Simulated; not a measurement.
Values are calculated unless marked as measured or tabulated.
All-electron atom: No3+ in [Xe] 4f14 5d10 5f13 6p6 6f2 (not the ground configuration). Code: a radial shooting solver on a logarithmic mesh with Libxc functionals. Model: Dirac Kohn-Sham, BP86, spin-unpolarised, spherical densities, finite nucleus; open shells are shared between the two j in proportion to 2j + 1; Fermi nuclear charge, rms radius 5.9 fm (estimated from 0.836 A^(1/3) + 0.57 fm).

X-ray form factor f0, the Fourier transform of the density (f0(0) = 99):

| sin(theta)/lambda (1/angstrom) | f0 (electrons) |
|---|---|
| 0.05 | 97.710 |
| 0.1 | 94.616 |
| 0.15 | 90.834 |
| 0.2 | 86.720 |
| 0.25 | 82.338 |
| 0.3 | 77.853 |
| 0.4 | 69.339 |
| 0.5 | 62.045 |
| 0.6 | 55.999 |
| 0.8 | 46.746 |
| 1 | 40.068 |
| 1.25 | 33.861 |
| 1.5 | 28.895 |
| 2 | 21.160 |

Time and hardware: the calculation behind this took 0.21 s of wall time on one thread (processor not recorded).
